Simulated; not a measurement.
Program: an electronic-structure code. Geometries: PBE0-D4/def2-TZVP. ΔE: electronic, gas phase. CCSD(T)/CBS is the MP2 limit (def2-TZVPP, def2-QZVPP) plus CCSD(T) − MP2 in def2-TZVPP, frozen cores. DFT in def2-TZVPP. Elements past krypton have def2 core potentials. For Sn outer-core shells are correlated without core-valence functions, which leaves a few kJ/mol of doubt a bond. One conformer a species, not always the lowest.

`[CH3][AlH][SnH2][SiH3]` + `BSC` → `[CH3][AlH][S]C` + `[BH2][SnH2][SiH3]`  (redistribution)

```json
{"level": "PBE-D4", "ΔE (kJ/mol)": "62.9"}
{"level": "SCS-MP2/def2-TZVPP", "ΔE (kJ/mol)": "47.1"}
{"level": "CCSD/def2-TZVPP", "ΔE (kJ/mol)": "47.0"}
{"level": "SCS-MP2/def2-QZVPP", "ΔE (kJ/mol)": "46.7"}
```

Task: What does CCSD(T)/CBS give? (Best estimate.)

Result: the program gave: +49.7 kJ/mol. The listed levels differ from it by 13.2, -2.6, -2.7, -3.0 kJ/mol.

Largest T1 diagnostic among the species: 0.014.

From PBE to PBE0 (25 % exact exchange), in def2-TZVPP and without D4, ΔE moves by −4.6 kJ/mol. In def2-TZVPP, CCSD(T) changes the Hartree–Fock value by +11.0 kJ/mol (the triples alone add +2.6 kJ/mol) and MP2 changes it by +11.5 kJ/mol.

CCSD(T)/CBS has its own doubt, a few kJ/mol and more with outer-core shells, so smaller differences from it don't rank the levels.

Wall times of runs on species here (8 to 13 atoms): PBE-D4/def2-TZVPP single point (4 runs), 1.6 to 3.4 s each on 2 to 4 threads; PBE0-D4/def2-TZVP vibrational analysis (3 runs), 47 s to 4.1 min each on 2 threads. They ran on Arm Neoverse V1 or Arm Neoverse V2 (where recorded). Some hosts were shared with other jobs. The program was a development build.
